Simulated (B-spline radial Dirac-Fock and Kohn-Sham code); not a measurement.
These are calculated numbers from a B-spline atomic structure program; the model is configuration-average Dirac-Fock orbitals.

Question: This computed X-ray form factor belongs to an atom or ion in its tabulated ground configuration. Which?

```tsv
sin θ/λ (Å⁻¹)	f₀
0.11	55.436
0.14	55.091
0.21	53.987
0.27	52.733
0.42	48.589
0.66	40.290
1.03	28.263
3.94	6.772
7.72	3.216
```

Answer: Hg²⁴⁺, with 56 electrons in [Kr] 4d10 4f10. f₀ tends to the number of electrons as s goes to zero, which the first rows give only roughly, and the rate of fall reflects the nuclear charge, 80.

Question: This computed X-ray form factor belongs to an atom or ion in its tabulated ground configuration. Which?

| sin θ/λ (Å⁻¹) | f₀ |
| --- | --- |
| 0.45 | 3.751 |
| 0.5 | 3.367 |
| 0.8 | 1.973 |
| 0.9 | 1.760 |
| 1.2 | 1.423 |
| 1.4 | 1.289 |
| 3.5 | 0.357 |
| 4 | 0.258 |
| 5 | 0.140 |

Answer: Ne³⁺, with 7 electrons in [He] 2s2 2p3. f₀ tends to the number of electrons as s goes to zero, which the first rows give only roughly, and the rate of fall reflects the nuclear charge, 10.

Question: This computed X-ray form factor belongs to an atom or ion in its tabulated ground configuration. Which?

| sin θ/λ (Å⁻¹) | f₀ |
| --- | --- |
| 0.05 | 38.964 |
| 0.1 | 38.857 |
| 0.35 | 37.313 |
| 0.4 | 36.822 |
| 0.8 | 31.459 |
| 1.2 | 25.354 |
| 2 | 16.753 |
| 2.5 | 13.671 |
| 4 | 7.599 |

Answer: Rn⁴⁷⁺, with 39 electrons in [Kr] 4d3. f₀ tends to the number of electrons as s goes to zero, which the first rows give only roughly, and the rate of fall reflects the nuclear charge, 86.
